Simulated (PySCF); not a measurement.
# Spin–spin coupling constants

Geometry (Å), atoms numbered from 1 in this order:
```xyz
13

Ge    0.4194    1.6819    1.1639
H     0.3467    1.6760    2.7012
H     1.8895    1.6294    0.6908
H    -0.2041    2.9885    0.6172
N    -0.4845    0.2067    0.6014
C    -0.5173   -0.2965   -0.7481
C     0.1555   -1.6524   -0.9119
H    -0.9823   -0.3471    1.2865
H    -1.5580   -0.3582   -1.1253
H    -0.0193    0.4363   -1.4066
H     1.2065   -1.6072   -0.5875
H     0.1278   -1.9921   -1.9595
H    -0.3494   -2.4174   -0.2996
```

Indirect spin–spin couplings were computed at PBE/pcJ-1 (pcSseg-1 on Ge) (spin–dipole term only in couplings to heteroatoms) (PySCF) on a PBE0-D3(BJ)/def2-SVP structure, for the isolated molecule, without vibrational or relativistic corrections. Couplings are averaged over pairs made equivalent by symmetry, fast rotation or ring inversion, so a value needn't be that of the named pair in this geometry, while other rotamers aren't included; one pair stands for each set, and the list holds those of at least 1.5 Hz over up to four bonds.

Isotopes: ¹³C, ¹H, ¹⁵N.

| pair | bonds | J (Hz) |
| --- | --- | --- |
| N5, C6 | 1 | -7.9 |
| N5, H8 | 1 | ? |
| C6, C7 | 1 | 31.7 |
| C6, H9 | 1 | ? |
| C7, H11 | 1 | ? |
| H2, H3 | 2 | 14.8 |
| H2, N5 | 2 | -5.0 |
| C6, H8 | 2 | 1.6 |
| C6, H11 | 2 | ? |
| H9, H10 | 2 | -14.0 |
| H11, H12 | 2 | -12.1 |
| H2, C6 | 3 | 2.2 |
| N5, H11 | 3 | ? |
| H8, H9 | 3 | 9.7 |
| H9, H11 | 3 | 7.3 |

Question: Estimate the withheld couplings, with signs.

Answer: 
- ¹J(N5,H8) = -82.3 Hz (bond length 1.012 Å)
- ¹J(C6,H9) = 124.8 Hz (bond length 1.109 Å)
- ¹J(C7,H11) = 120.2 Hz (bond length 1.101 Å)
- ²J(C6,H11) = -2.9 Hz (mean over equivalent pairs that range from -4.6 to 0.1 Hz in this conformer)
- ³J(N5,H11) = -3.4 Hz (mean over equivalent pairs that range from -7.2 to -1.1 Hz in this conformer)

Relativistic effects of the heavier atoms present are left out.

Time and hardware: the PBE/pcJ-1 Ge:pcSseg-1 indirect spin-spin coupling run behind this (13 atoms in its input) took 26 s of wall time on one thread of Arm Neoverse V1, with a peak memory of 0.7 GiB. The host was shared with other jobs.
